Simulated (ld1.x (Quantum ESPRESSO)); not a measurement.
S (Z = 16) ultrasoft: all-electron and pseudo phase curves

sulfur (S), ultrasoft, made with ld1.x (Quantum ESPRESSO) 7.5 (LDA (PZ), scalar-relativistic). Core [Ne], reference 3s1 3p5. Waves: 3s (bound): rcut 1.20, rcutus 1.45 bohr; 3s channel at -0.6 Ry: rcut 1.20, rcutus 1.45 bohr; 3p (bound): rc 0.65 bohr; 3p channel at 0.7 Ry: rc 0.65 bohr; 3d channel at 0.35 Ry: rcut 1.25, rcutus 1.40 bohr; 3d channel at 2.5 Ry: rcut 1.25, rcutus 1.40 bohr. Local part: all-electron potential smoothed inside 0.90 bohr (lloc = -1). Core correction: Bessel-smoothed model core inside 0.40 bohr. Augmentation charge: built from norm-conserving waves at rcut, not smoothed further.

The phase is arctan(r·u′/u) with u = r·R(r), unwrapped; energies in Ry, scanned from -3 to 5 Ry. A pole is an energy at which the radial function vanishes at the test radius. The pseudo phase is shifted by a multiple of π to meet the all-electron one at the reference energy, and phase errors are pseudo minus all-electron; the curves can meet again beyond the range given. Levels narrower than the energy grid can be missing from the lists of poles. n/a: not evaluated, since a narrow level or a reset projector energy made the automatic matching unsafe.

| channel | radius (bohr) | reference energy (Ry) | poles, all-electron | poles, pseudo | unbroken range about the reference energy with phases within 0.05 rad | phase error 1 Ry above the reference energy (rad) |
| --- | --- | --- | --- | --- | --- | --- |
| s | 1.60 | -1.32 | 3.13 | 3.16 | the whole range | +0.000 |
| p | 1.60 | -0.56 | 4.24 | 4.09 | n/a | n/a |
| d | 1.60 | 0.35 | 4.79 | 4.79 | the whole range | +0.000 |

A Bessel basis up to 400 Ry misses an occupied level by 0.50 Ry, so cutoffs and ghosts were not judged.

Phases in the p channel:

```
E (Ry)  all-electron  pseudo
 -3.00         1.071   4.203
 -2.52         0.996   4.120
 -2.04         0.886   1.418
 -1.56         0.716   0.725
 -1.08         0.442   0.444
 -0.60         0.020   0.021
 -0.12        -0.469  -0.468
  0.36        -0.847  -0.846
  0.84        -1.086  -1.086
  1.32        -1.236  -1.237
  1.80        -1.336  -1.338
  2.28        -1.407  -1.410
  2.76        -1.461  -1.465
  3.24        -1.504  -1.509
  3.72        -1.538  -1.546
  4.20        -1.568  -1.578
  4.68        -1.595  -1.607
```

Time and hardware: the run behind this took 5.6 s of wall time on one thread (processor not recorded).
